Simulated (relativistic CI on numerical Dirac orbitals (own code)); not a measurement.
# One change at a time: Mc104+

Base calculation: Dirac-Coulomb-Breit CI, separate exchange-only KLI orbitals for each configuration, model QED (radiative potential, 1s self-energy scaled to tabulated hydrogen-like ionisation energies up to Z = 110 and extrapolated), unscaled Slater integrals.

CI space (outside the closed core [Ne]): 3s, 3p, 3d, 4s, 4p, 4d, 4f, 5s, 5p, 5d, 5f, 5g, 6s, 6p, 6d, 7s, 7p. Levels of other configurations are missing.

The lowest level and the first level of each name with at least 55 % of one term (blank where a level has no safe partner in the second run):

```tsv
Level	Base (eV)	Shift (eV)
3s 2S_1/2	0.0	0.0
3p 2P°_1/2	302.6	-89.3
3p 2P°_3/2	3897.6	-3684.3
3d 2D_3/2	4219.1	-3716.3
3d 2D_5/2	4851.9	-4349.2
4s 2S_1/2	10311.8	-2609.4
4p 2P°_1/2	10432.2	-2639.0
4p 2P°_3/2	11892.0	-4098.9
4d 2D_3/2	12013.2	-4108.0
4d 2D_5/2	12287.1	-4381.8
4f 2F°_5/2	12340.1	-4365.9
4f 2F°_7/2	12460.6	-4486.5
5s 2S_1/2	14779.0	-3562.3
5p 2P°_1/2	14837.7	-3574.6
5p 2P°_3/2	15563.8	-4300.7
5d 2D_3/2	15622.7	-4304.3
5d 2D_5/2	15763.8	-4445.3
5f 2F°_5/2	15790.5	-4438.6
5f 2F°_7/2	15852.7	-4500.8
5g 2G_7/2	15856.0	-4498.5
5g 2G_9/2	15892.3	-4534.8
6s 2S_1/2	17097.0	-3986.8
```

At this charge energies of transitions that change n are usually good to better than 1 %, and those within a shell (Δn = 0) to a few per cent.

**Question.** One thing was changed in a second run, which moved the levels as shown. Which?
A. QED terms removed
B. configuration mixing switched off
C. non-relativistic limit
D. Breit term removed

**Answer.** C. Non-relativistic limit. Without relativity the fine structure collapses and s electrons lose their extra binding.

Of two timed runs behind this, the shorter needed 0.37 s of wall time and the longer 1.6 s, on one thread (processor not recorded).
